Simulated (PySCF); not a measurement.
C4H6FOSi (doublet state).
Cartesian coordinates in Å at the GFN2-xTB level; atoms count from 1:
```xyz
13
C4H6FOSi angstrom
O     -3.0091    0.0051   -0.6807
C     -1.8459    0.0140   -0.4099
C     -0.8327    1.1118   -0.1284
C      0.1985    0.0375    0.0500
Si     1.9996    0.0568    0.4309
F      2.4380   -1.4921    0.5106
C     -0.7910   -1.0603   -0.2170
H     -0.6694    1.8036   -0.9582
H     -1.0523    1.7163    0.7551
H      2.8229    0.6229   -0.6331
H      2.3135    0.6076    1.7452
H     -0.9801   -1.7440    0.6142
H     -0.5963   -1.6787   -1.0964
```

The hyperfine couplings belong to this conformer and change with its torsions.

As a line formula: `O=C1C[C]([SiH2]F)C1` [radical].

Method: UKS B3LYP, pcH-1 on C F H O Si, non-relativistic, mean-field spin-orbit, GIAO (PySCF). Isolated species at its GFN2-xTB geometry (one conformer only). Couplings are sensitive to structure, and on GFN2-xTB geometries they can be far from those on DFT ones. No stability test was run, so a lower SCF solution isn't excluded.

Match the computed a_iso(13C) values +85.4, -30.6, +4.7 MHz (means over equivalent nuclei) with the sites C2; C3/C7; C4.

```tsv
site	a_iso (MHz)	ρ(0) (bohr⁻³)	position	distance from C4 (Å)	spin population	largest |T| (MHz)
C2	+4.7	+0.0042	2 bonds from C4	2.10	+0.01	2.2
C3/C7	-30.6	-0.0272	1 bond from C4	1.50	-0.09	2.8
C4	+85.4	+0.0760	largest spin population	0.00	+0.98	150.5
```

The isotropic 1H couplings, averaged over equivalent nuclei, are +105.3, +49.7 MHz. Assign them to H8/H9/H12/H13; H10/H11.

| site | a_iso (MHz) | ρ(0) (bohr⁻³) | position | distance from C4 (Å) | bound to | spin population there | largest \|T\| (MHz) |
| --- | --- | --- | --- | --- | --- | --- | --- |
| H8/H9/H12/H13 | +105.3 | +0.0236 | β, 2 bonds from C4 | 2.21 | C3/C7 | -0.09 | 8.2 |
| H10/H11 | +49.7 | +0.0111 | β, 2 bonds from C4 | 2.77 | Si5 | -0.02 | 5.2 |

ρ(0) is the spin density at the nucleus and T the dipolar tensor; a_iso includes a spin–orbit part; entries for several nuclei are means. The Mulliken spin populations are largest on C4 (+0.98), C7 (-0.09) and C3 (-0.09). No atom but C4 exceeds +0.15. The positive populations add up to 1.21 and the negative ones to -0.21, together 2S = 1. The angles at C4 add up to 360.0°, so it is planar.

Examples of negative spin density at the nucleus (bohr⁻³): Si5 (-0.0550), C3/C7 (-0.0272) and O1 (-0.0014).

Means are taken over nuclei equivalent by connectivity, which assumes that they swap fast.

The run took 52 s of wall time (with the writing of density and orbital grids) on one thread, Arm Neoverse V2 (aarch64), no GPU, on a shared host, and the process peaked at 0.95 GiB of memory.
